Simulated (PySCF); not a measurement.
H$_{10}$Si$_{4}$, triplet, at the geometry of the source list (a higher spin typed on purpose: for a closed-shell molecule this is an excited state).

Here is a job for PySCF.
```python
from pyscf import gto, scf, dft

mol = gto.Mole()
mol.atom = '''
    Si    2.098800   -0.873000    0.892900
    Si    1.094900    1.112000    0.257600
    Si   -0.717300    0.797700   -1.162400
    Si   -2.374600   -0.521200   -0.232300
    H     3.280500   -0.736400    1.746500
    H     1.154600   -1.721800    1.625400
    H     2.525300   -1.643100   -0.279300
    H     2.093500    2.032300   -0.310600
    H     0.632100    1.835000    1.455500
    H    -0.234300    0.176000   -2.408200
    H    -1.281500    2.072900   -1.634200
    H    -2.842000    0.042300    1.037700
    H    -3.566900   -0.711800   -1.060400
    H    -1.863200   -1.860900    0.071800
'''
mol.basis = 'def2-sv(p)'
mol.charge = 0
mol.spin = 2
mol.verbose = 4
mol.build()

mf = dft.UKS(mol)
mf.xc = 'm06'
mf = mf.density_fit(auxbasis='def2-universal-jkfit')
mf.kernel()
```

### Question
Give the number of basis functions at the level DF-M06/def2-SV(P) (PySCF).

### Answer
92

### Question
Predict the nuclear repulsion energy from DF-M06/def2-SV(P).

### Answer
325.2244 Eh

### Question
Give the Mulliken (on the basis functions themselves) charges in atom order at the level DF-M06/def2-SV(P).

### Answer
Si1 -0.02, Si2 -0.11, Si3 -0.11, Si4 -0.02, H5 0.02, H6 0.01, H7 0.02, H8 0.03, H9 0.05, H10 0.05, H11 0.03, H12 0.01, H13 0.02, H14 0.01

### Question
What dipole moment does DF-M06/def2-SV(P) give?

### Answer
0.10 D

These values belong to the state on which the SCF converged, which isn't shown to be the lowest.

### Question
Roughly what does it cost on one core?

### Answer
around 40 core-seconds (rough).
